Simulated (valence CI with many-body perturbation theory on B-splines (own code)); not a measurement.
Fl83+: key properties

Method: relativistic CI+MBPT: three valence electrons over a frozen Dirac-Fock core [Ar] 3d10, radial functions for each j: 9 s, 9 p, 8 d, 6 f, 3 g, 1 h, with the one-electron correlation potential Σ1, the two-electron term Σ2, the three-electron term Σ3, Breit, model QED; selected CI, second order for the rest, scaled by the run's own slope (own B-spline code, finite nucleus).

No measured spectrum was set against this ion. As an estimate, large intervals hold to a few tenths of a per cent, small ones and those within an open d or f shell to about a per cent. The start configuration was taken from a lighter ion of the sequence.

Levels are named by their leading jj configuration (3d3/2^4 stands for four electrons in 3d with j = 3/2), which in mixed levels can hold well under half, so a name can repeat and another be missing.

Rates and lifetimes use the calculated energies. Strong lines usually hold to 10 to 20 %, long lifetimes can be off by a factor of two.

**Question.** What is the ground level?

**Answer.** (4s^2 4p1/2) J=1/2, composition 100 % 4s²4p ²P°, g = 0.642.

**Question.** What are the static dipole polarisabilities of the lowest levels?

**Answer.** (4s^2 4p1/2) J=1/2 0.00233 bohr³, of which the core gives 0.000250.

**Question.** Among levels below 177.34 Ry, which E1 lines absorb most strongly from the ground level?

**Answer.** to (4s^2 4d3/2) J=3/2 at 0.8915 nm, f = 1.30; to (4s 4p1/2 4p3/2) J=3/2 at 0.9548 nm, f = 0.708; to (4s 4p1/2 4p3/2) J=1/2 at 0.9525 nm, f = 0.596.

**Question.** What is the ionisation energy?

**Answer.** 8203 eV.

**Question.** Where does the other parity begin?

**Answer.** At (4s 4p1/2^2) J=1/2, 15.85 Ry.

Time and hardware: the calculation behind this took 28 s of wall time on one thread of Arm Neoverse V2. The host was shared with other jobs.
